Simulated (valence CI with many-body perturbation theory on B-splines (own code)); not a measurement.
Which ion has this spectrum?

A relativistic CI+MBPT calculation for an atom or ion with 65 electrons gives these levels (eV):

```tsv
J	Parity	E	g
3/2	odd	0.00	1.34
3/2	even	146.35	0.79
3/2	odd	166.69	1.46
5/2	odd	170.73	1.20
1/2	odd	176.18	0.66
5/2	even	181.68	1.20
5/2	even	263.00	1.47
1/2	even	274.75	2.04
3/2	even	275.67	1.19
```

The energies are calculated, and their last digits are not significant.

**Question.** Which is it?
A. Db40+
B. No37+
C. Bh42+
D. Hs43+

**Answer.** A. Db40+, ground level (5s^2 5p1/2^2 5p3/2) J=3/2.

Run time: the run behind this took 1.9 min (wall time) on one thread of AMD EPYC 7R43 (Zen 3). The host was shared, so the time is rough.
